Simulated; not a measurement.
Reactions of `N[Si](N)(F)Cl`.

Computed with an electronic-structure code on PBE0-D4/def2-TZVP structures; ΔE is electronic, products minus reactants. CCSD(T)/CBS adds triple-zeta CCSD(T) − MP2 to the extrapolated MP2 energy (def2 sets, frozen cores). This one scheme is used for every species. DFT in def2-TZVPP. def2 core potentials past Kr. For Br, In, Se outer-core shells are correlated without core-valence functions, which leaves a few kJ/mol of doubt a bond. Scalar relativity is left out up to krypton. Each species was taken in one conformer, which may not be the lowest.

```csv
reaction,B2PLYP (kJ/mol),PBE-D4 (kJ/mol),MP2/CBS(def2) (kJ/mol),ωB97M-V (kJ/mol),CCSD(T)/CBS(def2) (kJ/mol)
`N[Si](N)(F)Cl` + HBr → `N[Si](F)(Cl)Br` + NH₃,-12,-20,-22,-14,-16
`N[Si](N)(F)Cl` + `C=N` → `C=N[Si](N)(N)F` + HCl,58,60,60,59,58
`N[Si](N)(F)Cl` + NH₃ → `N[Si](N)(N)Cl` + H–F,101,90,90,96,94
`N[Si](N)(F)Cl` + HCl → `N[Si](N)(Cl)Cl` + H–F,57,42,41,52,49
`N[Si](N)(F)Cl` + H₂ → `N[SiH](N)Cl` + H–F,140,132,140,142,137
`N[Si](N)(F)Cl` + CH₃OH → `CO[Si](N)(F)Cl` + NH₃,-42,-37,-42,-41,-42
`N[Si](N)(F)Cl` + `[CH3][In]([OH])[F]` → `N[Si](N)(O)F` + `[CH3][In]([F])[Cl]`,-101,-89,-94,-102,-98
`N[Si](N)(F)Cl` + `N=C(N)[SeH]` → `N[Si](N)(N)F` + `N=C(Cl)[SeH]`,92,94,91,93,88
`N[Si](N)(F)Cl` + `FCC(F)F` → `N[Si](N)(F)CF` + `FC(F)Cl`,160,146,167,159,162
`N[Si](N)(F)Cl` + H₂O → `N[Si](O)(F)Cl` + NH₃,-40,-35,-35,-38,-36
```

Largest T1 diagnostic: 0.016, for `[CH3][In]([OH])[F]`.

Wall-clock times of runs on species here (2 to 12 atoms): PBE-D4/def2-TZVPP single point (25 runs), 0.1 to 16 s each; B97M-V/def2-TZVPP single point (24 runs), 0.15 to 18 s each; PBE0-D4/def2-TZVP relaxation (25 runs), 0.15 s to 2.9 min each; PBE0-D4/def2-TZVP vibrational analysis (24 runs), 0.15 s to 5.9 min each. They ran on 2 to 4 threads of various AMD EPYC, Arm Neoverse and Intel Xeon processors (where recorded). Some hosts were shared, and the program was a development build.
